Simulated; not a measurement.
Rh14+, 31 electrons, occupied as [Ar] 3d10 4s2 4p1 (the NIST ground configuration). Method: scalar-relativistic Kohn-Sham, B86b exchange with PBE correlation, spin-polarised, spherical densities, point nucleus; open shells are filled with parallel spins first (spin-orbit coupling, left out, can overturn this in heavy ions); computed with a radial shooting solver on a logarithmic mesh with Libxc functionals.

Normalised radial functions P(r) = r R(r), r in bohr:

```
   r/bohr * 4p up, o 4p down, + 4d up (the largest magnitude, 1.24, reaches the edge; | marks zero, & curves that meet)
 0.002097                             &
 0.002365                             &
 0.002688                             &
 0.003055                             &
 0.003472                             &
 0.003914                             &
 0.004449                             &
 0.005056                             &
 0.005747                             &
 0.006479                             &
 0.007364                             +&
  0.00837                             +&
 0.009513                             +&
  0.01073                             +&
  0.01219                             +&
  0.01385                             + &
  0.01575                             + &
  0.01775                             +  &
  0.02018                             +  &
  0.02293                             +   &
  0.02607                             +   &
  0.02939                             +    &
   0.0334                             |+    &
  0.03796                             |+     &
  0.04315                             |+      &
  0.04865                             | +      &
  0.05529                             | +       &
  0.06284                             |  +      &
  0.07142                             |   +     &
  0.08053                             |   +     &
  0.09153                             |     +  &
    0.104                             |      +&
   0.1182                             |    &   +
   0.1333                             |  &      +
   0.1515                            &|           +
   0.1722                        &    |            +
   0.1957                    &        |             +
   0.2207                 &           |              +
   0.2508              &              |             +
    0.285             &               |            +
    0.324               &             |          +
   0.3653                  &          |      +
   0.4151                       &     |  +
   0.4718                          +  |&
   0.5363                    +        |        &
   0.6046              +              |               &
   0.6872         +                   |                     *o
    0.781     +                       |                         &
   0.8877    +                        |                          &
    1.001    +                        |                        &
    1.138       +                     |                    &
    1.293           +                 |               &
    1.469                +            |         &
    1.657                    +        |     &
    1.883                        +    |  &
     2.14                          +  |&
    2.432                            +|&
    2.743                             &
    3.117                             &
```

4p up: eigenvalue -317.21 eV, 2 radial nodes at r = 0.146, 0.461 bohr, <r> = 0.905 bohr, 90 % of the charge inside 1.30 bohr. 4p down (empty): eigenvalue -314.51 eV, 2 radial nodes at r = 0.146, 0.461 bohr, <r> = 0.906 bohr, 90 % of the charge inside 1.30 bohr. 4d up (empty): eigenvalue -258.83 eV, 1 radial node at r = 0.442 bohr, <r> = 0.968 bohr, 90 % of the charge inside 1.41 bohr.

The run behind this took 0.18 s (wall time) on one thread (processor not recorded).
